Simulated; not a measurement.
`[CH3][SnH2][Zn][F]` + HBr → `[F][Zn][Br]` + `[CH3][SnH3]` at 400 K and 1 bar (cleavage of the Zn–Sn bond).

Gas-phase electronic energies from the program, PBE0-D4/def2-TZVP geometries. CCSD(T)/CBS adds triple-zeta CCSD(T) − MP2 to the extrapolated MP2 energy (def2 sets, frozen cores). Elements past krypton have def2 core potentials. For Br, Sn outer-core shells are correlated without core-valence functions, which leaves a few kJ/mol of doubt a bond. Scalar relativity is left out up to krypton. One conformer a species, not always the lowest.

```json
{"species": "`[CH3][SnH2][Zn][F]`", "CCSD(T)/CBS energy (Eh)": "-2133.30421", "H − E (kJ/mol)": "171.4", "S (J/(mol·K))": "414.2"}
{"species": "HBr", "CCSD(T)/CBS energy (Eh)": "-2573.91920", "H − E (kJ/mol)": "27.6", "S (J/(mol·K))": "207.2"}
{"species": "`[F][Zn][Br]`", "CCSD(T)/CBS energy (Eh)": "-4451.58211", "H − E (kJ/mol)": "26.9", "S (J/(mol·K))": "299.1"}
{"species": "`[CH3][SnH3]`", "CCSD(T)/CBS energy (Eh)": "-255.66383", "H − E (kJ/mol)": "170.6", "S (J/(mol·K))": "309.1"}
```

H − E and S are ideal-gas, rigid-rotor, harmonic terms from PBE0-D4/def2-TZVP, for one conformer and one mirror image of each species. 1 Eh = 2625.50 kJ/mol, R = 8.31446 J/(mol·K).

Question: By hand: ΔE, ΔH, ΔS and ΔG.

Answer: ΔE = (-4451.58211) + (-255.66383) − (-2133.30421) − (-2573.91920) = -0.02253 Eh = -59.2 kJ/mol. Δ(H − E) = 26.9 + 170.6 − 171.4 − 27.6 = -1.5, so ΔH = -60.7 kJ/mol. ΔS = 299.1 + 309.1 − 414.2 − 207.2 = -13.2 J/(mol·K). ΔG = -60.7 − 400 × (-13.2)/1000 = -55.4 kJ/mol.

Question: By hand: the equilibrium constant, and the temperature at which ΔG would vanish if ΔH and ΔS stayed fixed.

Answer: log₁₀ K = −ΔG/(RT ln 10) = 7.2. ΔG = 0 at ΔH/ΔS = 4598 K, far beyond where these terms or the molecules hold.

The number of gas molecules stays the same, so ΔS is small and ΔH decides. A doubt of 5 kJ/mol in ΔE shifts log₁₀ K by 0.7 here. Other conformers and mirror images would add mixing entropy, several J/(mol·K) or more a flexible species. These are equilibria of isolated gas molecules and say nothing of rates. Largest T1 diagnostic: 0.015 (customary marks: 0.02 for closed shells, 0.045 for open ones).

Wall times of runs on species here (2 to 9 atoms): PBE0-D4/def2-TZVP relaxation (4 runs), 2.5 to 33 s each; PBE0-D4/def2-TZVP vibrational analysis (4 runs), 3.5 s to 1.7 min each. They ran on 2 to 4 threads of various AMD EPYC, Arm Neoverse and Intel Xeon processors (where recorded). Some hosts were shared, so the times are rough. The program was a development build.
